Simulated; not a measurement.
Results of a calculation; reference values are marked as such.
Initial-state core-level shifts of neutral radium when its valence configuration changes from [Rn] 7s2. Code: a radial shooting solver on a logarithmic mesh with Libxc functionals. Model: scalar-relativistic Kohn-Sham, LDA (Slater exchange, Perdew-Wang correlation), spin-polarised, spherical densities, finite nucleus; open shells are filled with parallel spins first (spin-orbit coupling, left out, can overturn this in heavy ions); Fermi nuclear charge, rms radius 5.7211 fm. Shifts are changes of the shell-averaged eigenvalues in eV (positive: less bound); the change of the density at the nucleus, which sets a Mossbauer isomer shift, is in e/bohr^3, on a base of 4.827e+06.

| valence | 2p | 3d | 4d | 5p | density at nucleus |
|---|---|---|---|---|---|
| 7s1.5 7p0.5 | -0.690 | -0.691 | -0.691 | -0.688 | -35.5 |
| 5f0.5 7s1 7p0.5 | -2.619 | -2.619 | -2.618 | -2.610 | -67.6 |
| 5f1 7s1 | -2.821 | -2.804 | -2.800 | -2.785 | -65.2 |
| 7p2 | -2.576 | -2.582 | -2.581 | -2.569 | -163.3 |
| 6d1 7s1 | +0.591 | +0.591 | +0.587 | +0.591 | -87.4 |
| 6d0.5 7s1.5 | +0.292 | +0.292 | +0.290 | +0.292 | -45.4 |
| 6d2 | +0.900 | +0.900 | +0.893 | +0.905 | -169.6 |
| 7s1 7p1 | -1.284 | -1.287 | -1.287 | -1.282 | -75.5 |
| 5f1 6d1 | -2.496 | -2.491 | -2.494 | -2.478 | -168.0 |

Cost: 10 timed runs behind this took 0.39 to 0.81 s of wall time each (median 0.41 s), on one thread (processor not recorded).
